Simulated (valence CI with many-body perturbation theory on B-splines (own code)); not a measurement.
# Th⁸⁴⁺: E2, E3, M2 decay

Level of theory: relativistic CI+MBPT: four valence electrons over a frozen Dirac-Fock core [He], a basis of 11 s, 11 p, 10 d, 8 f, 5 g, 2 h functions for each j, with the one-electron correlation potential Σ1, the two-electron term Σ2, the three-electron term Σ3, Breit, model QED; selected CI, second order for the rest, scaled by the run's own slope (own B-spline code, finite nucleus).

No measured spectrum was set against this ion. As an estimate, large intervals hold to a few tenths of a per cent, small ones and those within an open d or f shell to about a per cent. Among the levels kept, up to 1000 cm⁻¹ of a level comes from second order outside the variational space, and about a tenth of that is noise between levels of different J, which matters for small intervals.

Lines 51 to 90 of 90 in falling wavelength, among levels below 196320 × 10³ cm⁻¹, chosen from the decays that carry over 1 % of a level's rate. Wavelengths and rates use the calculated energies. Electric multipoles are in the length gauge, E1 and E2 with the static RPA response of the core. Weak lines are less certain than strong ones. Lines between different terms over intervals too small for the method are left out, as are lines whose strength nearly cancels. The highest levels of a list are the least certain.

Levels are named by their leading jj configuration (3d3/2^4 stands for four electrons in 3d with j = 3/2), which in mixed levels can hold well under half, so a name can repeat and another be missing. Letters in brackets count levels of one name in rising energy.

```
λ vac (Å)                           Upper                   Lower  Type   A (s⁻¹)  Branch %
   0.6877          (2s^2 2p3/2 3p3/2) J=3  (2s^2 2p1/2 2p3/2) J=1    E2  3.75e+12      11.8
   0.6876          (2s^2 2p3/2 3p3/2) J=1  (2s^2 2p1/2 2p3/2) J=1    E2  6.25e+11       1.9
   0.6868          (2s^2 2p3/2 3p3/2) J=2  (2s^2 2p1/2 2p3/2) J=2    E2  4.34e+12      13.1
   0.6861          (2s^2 2p3/2 3p3/2) J=2  (2s^2 2p1/2 2p3/2) J=1    E2  1.88e+12       5.7
   0.6854          (2s^2 2p3/2 3p3/2) J=0  (2s^2 2p1/2 2p3/2) J=2    E2  6.10e+12      14.8
   0.6781      (2s 2p1/2 2p3/2 3d5/2) J=5  (2s 2p1/2^2 2p3/2) J=2    E3  7.78e+10      10.2
   0.6762      (2s 2p1/2 2p3/2 3p3/2) J=4  (2s^2 2p1/2 2p3/2) J=2    M2  3.03e+11       1.7
   0.6747          (2s^2 2p3/2 3d5/2) J=4  (2s^2 2p1/2 2p3/2) J=2    M2  9.72e+10       2.2
   0.6741          (2s^2 2p3/2 3d5/2) J=4  (2s^2 2p1/2 2p3/2) J=1    E3  5.17e+10       1.2
   0.6728       (2p1/2^2 2p3/2 3d3/2) J=2  (2s 2p1/2^2 2p3/2) J=1    E2  1.29e+13       2.5
   0.6727  (2s 2p1/2 2p3/2 3d3/2) J=3 [a]  (2s^2 2p1/2 2p3/2) J=1    E2  1.87e+13       1.7
   0.6725       (2p1/2^2 2p3/2 3d3/2) J=3  (2s 2p1/2^2 2p3/2) J=1    E2  2.04e+13       7.7
   0.6720      (2s 2p1/2 2p3/2 3d3/2) J=4  (2s^2 2p1/2 2p3/2) J=2    E2  2.60e+13      17.4
   0.6718          (2s 2p1/2^2 3d3/2) J=2      (2s^2 2p1/2^2) J=0    E2  2.74e+13       4.3
   0.6686       (2p1/2^2 2p3/2 3d3/2) J=2  (2s 2p1/2^2 2p3/2) J=2    E2  2.62e+13       5.0
   0.6686  (2s 2p1/2 2p3/2 3d3/2) J=2 [c]  (2s^2 2p1/2 2p3/2) J=2    E2  7.59e+12       1.2
   0.6685  (2s 2p1/2 2p3/2 3d3/2) J=3 [c]  (2s^2 2p1/2 2p3/2) J=2    E2  1.18e+13       3.2
   0.6683       (2p1/2^2 2p3/2 3d3/2) J=3  (2s 2p1/2^2 2p3/2) J=2    E2  1.81e+13       6.8
   0.6681       (2p1/2^2 2p3/2 3d3/2) J=1  (2s 2p1/2^2 2p3/2) J=2    E2  3.56e+13       3.2
   0.6680  (2s 2p1/2 2p3/2 3d3/2) J=2 [c]  (2s^2 2p1/2 2p3/2) J=1    E2  1.13e+13       1.9
   0.6679  (2s 2p1/2 2p3/2 3d3/2) J=3 [c]  (2s^2 2p1/2 2p3/2) J=1    E2  4.29e+12       1.2
   0.6678       (2p1/2^2 2p3/2 3d3/2) J=0  (2s 2p1/2^2 2p3/2) J=2    E2  3.92e+13      26.5
   0.6676  (2s 2p1/2 2p3/2 3d3/2) J=1 [c]  (2s^2 2p1/2 2p3/2) J=1    E2  2.14e+13       1.7
   0.6648  (2s 2p1/2 2p3/2 3d5/2) J=4 [a]  (2s^2 2p1/2 2p3/2) J=2    E2  1.86e+12       2.2
   0.6630       (2p1/2^2 2p3/2 3d5/2) J=2  (2s 2p1/2^2 2p3/2) J=1    E2  2.59e+13       1.0
   0.6620  (2s 2p1/2 2p3/2 3d5/2) J=1 [a]  (2s^2 2p1/2 2p3/2) J=1    E2  4.58e+13       1.3
   0.6618  (2s 2p1/2 2p3/2 3d5/2) J=2 [b]  (2s^2 2p1/2 2p3/2) J=2    E2  4.43e+13       1.5
   0.6617          (2s 2p1/2^2 3d5/2) J=2      (2s^2 2p1/2^2) J=0    E2  5.04e+13       1.5
   0.6612  (2s 2p1/2 2p3/2 3d5/2) J=1 [b]  (2s^2 2p1/2 2p3/2) J=2    E2  4.89e+13       1.4
   0.6608      (2s 2p1/2 2p3/2 3d5/2) J=0  (2s^2 2p1/2 2p3/2) J=2    E2  5.04e+13       1.4
   0.6595       (2p1/2^2 2p3/2 3d5/2) J=4  (2s 2p1/2^2 2p3/2) J=2    E2  4.07e+13      40.8
   0.6591  (2s 2p1/2 2p3/2 3d5/2) J=4 [c]  (2s^2 2p1/2 2p3/2) J=2    E2  2.83e+13       2.2
   0.6588  (2s 2p1/2 2p3/2 3d5/2) J=3 [c]  (2s^2 2p1/2 2p3/2) J=1    E2  2.57e+13       2.6
   0.6358          (2s 2p1/2^2 4f7/2) J=3  (2s 2p1/2^2 2p3/2) J=1    E2  1.92e+13       2.6
   0.6321          (2s 2p1/2^2 4f7/2) J=4  (2s 2p1/2^2 2p3/2) J=2    E2  2.03e+13       2.7
   0.6314          (2s^2 2p1/2 4f7/2) J=4  (2s^2 2p1/2 2p3/2) J=2    E2  2.04e+13       2.7
   0.6309          (2s^2 2p1/2 4f7/2) J=3  (2s^2 2p1/2 2p3/2) J=1    E2  1.76e+13       2.3
   0.5387          (2s^2 2p1/2 4p3/2) J=2      (2s^2 2p1/2^2) J=0    E2  2.14e+12       1.6
   0.5348          (2s^2 2p1/2 4f5/2) J=2      (2s^2 2p1/2^2) J=0    E2  2.02e+13       2.5
   0.5289          (2s 2p1/2^2 4d3/2) J=2      (2s^2 2p1/2^2) J=0    E2  5.69e+12       1.1
```

Time and hardware: the run behind this needed 1.7 min of wall time on one thread of Arm Neoverse V1. The host was shared with other jobs.
